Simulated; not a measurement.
Reactions of CH$_{6}$F$_{2}$O$_{2}$Si$_{2}$, SMILES `CO[SiH](F)O[SiH2]F`.

Computed with an electronic-structure code on PBE0-D4/def2-TZVP structures; ΔE is electronic, products minus reactants. CCSD(T)/CBS adds triple-zeta CCSD(T) − MP2 to the extrapolated MP2 energy (def2 sets, frozen cores). This one scheme is used for every species. DFT in def2-TZVPP. Elements past krypton have def2 core potentials. For Ge, Se, Zr outer-core shells are correlated without core-valence functions, which leaves a few kJ/mol of doubt a bond. Scalar relativity is left out up to krypton. One conformer a species, not always the lowest.

| reaction | PBE-D4 (kcal/mol) | B2PLYP (kcal/mol) | CCSD(T)/CBS(def2) (kcal/mol) |
| --- | --- | --- | --- |
| `CO[SiH](F)O[SiH2]F` + `[SiH3][NH][AlH][SiH2]Cl` → `F[SiH2][AlH][NH][SiH3]` + `CO[SiH](F)O[SiH2]Cl` | 4.8 | 5.0 | 5.3 |
| `CO[SiH](F)O[SiH2]F` + `C=[Se]` → `CO[SiH](F)O[SiH3]` + `FC=[Se]` | 42.2 | 48.3 | 50.8 |
| `CO[SiH](F)O[SiH2]F` + `F[SiH](Cl)[NH][GeH3]` → `CO[SiH](F)O[SiH2]Cl` + `F[SiH](F)[NH][GeH3]` | -0.8 | -0.7 | -1.0 |
| `CO[SiH](F)O[SiH2]F` + `N[SiH3]` → `F[SiH2]N[SiH3]` + `CO[SiH](O)F` | 9.5 | 11.4 | 11.1 |
| `CO[SiH](F)O[SiH2]F` + `B[Se][SiH2]Cl` → `B[Se][SiH2]F` + `CO[SiH](F)O[SiH2]Cl` | 1.9 | 2.1 | 2.1 |
| `CO[SiH](F)O[SiH2]F` + `C=C[SiH3]` → `CO[SiH](F)[SiH3]` + `C=CO[SiH2]F` | 42.1 | 50.2 | 51.7 |
| `CO[SiH](F)O[SiH2]F` + `CO[SiH2]N` → `CO[SiH2]N[SiH2]F` + `CO[SiH](O)F` | 10.8 | 12.6 | 12.2 |
| `CO[SiH](F)O[SiH2]F` + `CO[SiH2]Cl` → `CO[SiH](F)O[SiH2]Cl` + `CO[SiH2]F` | 0.4 | 0.6 | 0.5 |
| `CO[SiH](F)O[SiH2]F` + `C#[C][Zr]([OH])([OH])[F]` → `O[SiH](F)O[SiH2]F` + `C#[C][Zr]([OH])([F])[O]C` | -3.2 | -3.7 | -2.8 |
| `CO[SiH](F)O[SiH2]F` + `BC(=C)SC` → `CO[SiH](F)SC` + `BC(=C)O[SiH2]F` | 22.0 | 26.4 | 26.9 |

Largest T1 diagnostic: 0.017, for `C#[C][Zr]([OH])([OH])[F]`.

Wall-clock times of runs on species here (4 to 14 atoms): PBE-D4/def2-TZVPP single point (27 runs), 0.55 to 6.5 s each on 2 to 4 threads, plus one NVIDIA H100 GPU for 6 of the runs; PBE0-D4/def2-TZVP vibrational analysis (13 runs), 11 s to 4 min each on 2 to 4 threads, plus one NVIDIA H100 GPU for 2 of the runs. They ran on various AMD EPYC, Arm Neoverse and Intel Xeon processors (where recorded). Some hosts and some GPUs were shared, so the times are rough. The program was a development build.
